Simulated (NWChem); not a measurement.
```json
[
 {"": "A", "SMILES": "[NH3]->[Ag][Cl]", "formula": "AgNH3Cl", "geometry optimised at": "PBE0/def2-SVP"},
 {"": "B", "SMILES": "CO[Se]Br", "formula": "CH3BrOSe", "geometry optimised at": "PBE-D3(BJ)/def2-SVP"},
 {"": "C", "SMILES": "Cl[SiH2]Br", "formula": "SiH2BrCl", "geometry optimised at": "PBE0/def2-SVP"},
 {"": "D", "SMILES": "C([Se]F)C", "formula": "C2H5FSe", "geometry optimised at": "PBE0/def2-SVP"}
]
```

Question: Rank by dipole moment, lowest first, as NWChem gives it at MN15/def2-SVP; def2 core potentials past Kr. Flexible species stand in one conformer each, which need not be the lowest.

Answer: C (1.20 D), B (1.77 D), D (2.51 D), A (9.39 D)
